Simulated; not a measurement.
All-electron atom: Cf LVIII in [Kr] 4d5.

Method: scalar-relativistic Kohn-Sham, r2SCAN, spin-polarised, spherical densities, finite nucleus; open shells are filled with parallel spins first (spin-orbit coupling, left out, can overturn this in heavy ions); meta-GGA in the generalised Kohn-Sham scheme; Fermi nuclear charge, rms radius 5.84 fm (estimated from 0.836 A^(1/3) + 0.57 fm); computed with a radial shooting solver on a logarithmic mesh with Libxc functionals.

Energy parts (hartree):
part                       energy
total                 -30404.7518
kinetic                37259.3165
electron-nucleus      -72977.4927
Hartree                 5713.6764
exchange-correlation    -400.2521

Orbitals (lengths in bohr, moments of r in powers of bohr; r(max) is where P^2 peaks):
| orbital | occ. | eigenvalue (hartree) | <r> | r(max) |
|---|---|---|---|---|
| 1s up | 1 | -5100.205 | 0.01240 | 0.007210 |
| 1s down | 1 | -5100.204 | 0.01240 | 0.007210 |
| 2s up | 1 | -1072.462 | 0.05196 | 0.04368 |
| 2s down | 1 | -1072.017 | 0.05195 | 0.04367 |
| 2p up | 3 | -891.7554 | 0.04932 | 0.03805 |
| 2p down | 3 | -891.3715 | 0.04931 | 0.03804 |
| 3s up | 1 | -359.2020 | 0.1329 | 0.1235 |
| 3s down | 1 | -359.0871 | 0.1329 | 0.1236 |
| 3p up | 3 | -309.2063 | 0.1380 | 0.1276 |
| 3p down | 3 | -309.0599 | 0.1380 | 0.1277 |
| 3d up | 5 | -271.0071 | 0.1256 | 0.1045 |
| 3d down | 5 | -270.6815 | 0.1256 | 0.1046 |
| 4s up | 1 | -165.6829 | 0.2687 | 0.2641 |
| 4s down | 1 | -164.6829 | 0.2689 | 0.2640 |
| 4p up | 3 | -147.5329 | 0.2841 | 0.2803 |
| 4p down | 3 | -146.5552 | 0.2845 | 0.2803 |
| 4d up | 5 | -132.2279 | 0.2828 | 0.2759 |
| 4d down | 0 | -131.2323 | 0.2830 | 0.2759 |
| 5s up | 0 | -93.75348 | 0.4606 | 0.4736 |
| 5s down | 0 | -93.05848 | 0.4614 | 0.4735 |
| 5p up | 0 | -85.54851 | 0.4880 | 0.5044 |
| 5p down | 0 | -84.84577 | 0.4896 | 0.5055 |

The highest occupied level is 4d up at -3598.1 eV. Summed over all electrons, <r^2> = 1.550 bohr^2, which gives a Langevin (diamagnetic) susceptibility term of -1.23 x 10^-6 cm^3/mol. Spin moment in Bohr magnetons: 5. For comparison, the ionisation energy in NIST's Atomic Spectra Database is 3581 eV (theoretical). In exact Kohn-Sham theory the highest level is minus the ionisation energy, but local and semilocal functionals leave it too shallow, through self-interaction and a potential that decays too fast; potentials with the right tail come closer. The electron density at the nucleus is 1.148e+07 e/bohr^3 (large components only).

Cost: the calculation behind this needed 0.22 s (wall time) on one thread (processor not recorded).
